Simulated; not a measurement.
Results of a calculation; reference values are marked as such.
Q: These are the eigenvalues of the occupied orbitals of an atom or ion with whole-number occupations (eV). Code: a radial shooting solver on a logarithmic mesh with Libxc functionals. Model: Dirac Kohn-Sham, PBE, spin-unpolarised, spherical densities, point nucleus.

1s1/2: -161854.8
2s1/2: -31921.05
2p1/2: -30872.59
2p3/2: -23279.03
3s1/2: -8412.434
3p1/2: -7943.363
3p3/2: -6133.785
3d3/2: -5446.311
3d5/2: -5114.515
4s1/2: -2334.967
4p1/2: -2117.252
4p3/2: -1615.356
4d3/2: -1287.777
4d5/2: -1201.906
4f5/2: -770.4937
4f7/2: -745.9728
5s1/2: -589.6132
5p1/2: -497.6646
5p3/2: -362.0665
5d3/2: -231.5359
5d5/2: -211.8602
6s1/2: -123.2883
6p1/2: -94.1286
6p3/2: -70.6716
5f5/2: -64.4848
5f7/2: -61.1293
6d3/2: -39.1293
6d5/2: -37.2461

Which element is it, and in what charge state? The configuration may be excited. Open shells, if any, are shared by 2j + 1.

A: Z = 105, dubnium, charge +4: Db4+ in [Rn] 5f14 6d1. The list shows which subshells hold electrons but not how many an open one holds; the 1s level, -5948.1 hartree, gives Z - s = 109.1 by -(Z - s)^2/2, which with screening and relativity narrows Z to a few neighbours, and the depths of the outer levels then fix element, charge and occupations together.

The calculation behind this took 0.28 s of wall time on one thread (processor not recorded).
